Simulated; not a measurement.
The numbers below are computed, except where a source is named.
The astatine ion At4+, configuration [Hg] 6p1. Level of theory: scalar-relativistic Kohn-Sham, OLYP, spin-polarised, spherical densities, finite nucleus; open shells are filled with parallel spins first (spin-orbit coupling, left out, can overturn this in heavy ions); Fermi nuclear charge, rms radius 5.5391 fm (a radial shooting solver on a logarithmic mesh with Libxc functionals).

Local quantities along the radius. ELF = 1/(1 + alpha^2) is the electron localisation function; alpha = (tau - tau_W)/tau_unif compares the Pauli kinetic energy density with that of the uniform gas (summed over spins); r v_xc is r times the local exchange-correlation potential of spin up (hartree bohr); 4 pi r^2 rho is in e/bohr. tau is taken from the large components.

r (bohr)	ELF	alpha	r v_xc	4 pi r^2 rho
0.0005918	1.000	0.01944	-0.1221	6.914
0.0008021	1.000	0.02072	-0.1228	10.77
0.001096	0.999	0.02275	-0.1377	16.74
0.001485	0.999	0.02581	-0.1642	25.25
0.002029	0.999	0.03079	-0.2021	37.52
0.00275	0.999	0.03875	-0.2481	53.39
0.003756	0.997	0.05301	-0.3036	73.22
0.005091	0.994	0.07916	-0.3634	93.82
0.006955	0.982	0.1351	-0.4258	111.6
0.009426	0.936	0.2609	-0.4781	119.8
0.01277	0.760	0.5617	-0.5084	116.2
0.01745	0.433	1.143	-0.5158	107.2
0.02365	0.343	1.383	-0.5861	110.4
0.03231	0.563	0.8811	-0.7330	136.5
0.04379	0.739	0.5941	-0.8705	161.7
0.05983	0.616	0.7893	-0.9366	151.1
0.08108	0.354	1.352	-0.9509	128.4
0.1108	0.554	0.8971	-1.133	145.2
0.1501	0.703	0.6504	-1.278	146.8
0.2035	0.358	1.340	-1.186	98.86
0.2779	0.482	1.037	-1.353	97.06
0.3767	0.717	0.6283	-1.536	99.79
0.5146	0.436	1.137	-1.352	53.28
0.6974	0.400	1.224	-1.271	31.48
0.9528	0.671	0.7000	-1.340	24.15
1.291	0.504	0.9921	-1.169	12.20
1.764	0.383	1.270	-0.9727	4.637
2.391	0.449	1.109	-0.7378	1.462
3.24	0.246	1.750	-0.4905	0.2566
4.427	0.016	7.777	-0.4984	0.01605
5.999	0.000	98.62	-0.1542	0.0002440

On this mesh the ELF has minima near r = 0.024, 0.081, 0.24, 0.60, 1.8 bohr, which separate the shells, and maxima near 0.044 (0.74), 0.15 (0.70), 0.38 (0.72), 0.95 (0.67), 2.4 (0.45).

Self-consistent cycle (total energy in hartree, residual of the potential): 1: -22827.68159, 3e+01; 2: -22856.80912, 1e+01; 3: -22864.40436, 1e+00; 4: -22864.19872, 1e+00; 5: -22864.27151, 3e-02; 6: -22864.27850, 1e-02; 7: -22864.27854, 7e-03; 8: -22864.27858, 2e-03; 9: -22864.27859, 7e-05; 10: -22864.27859, 5e-05; 11: -22864.27859, 1e-06; 12: -22864.27859, 2e-06; 13: -22864.27859, 4e-08; 14: -22864.27859, 3e-09.

Timing: the calculation behind this needed 0.35 s (wall time) on one thread (processor not recorded).
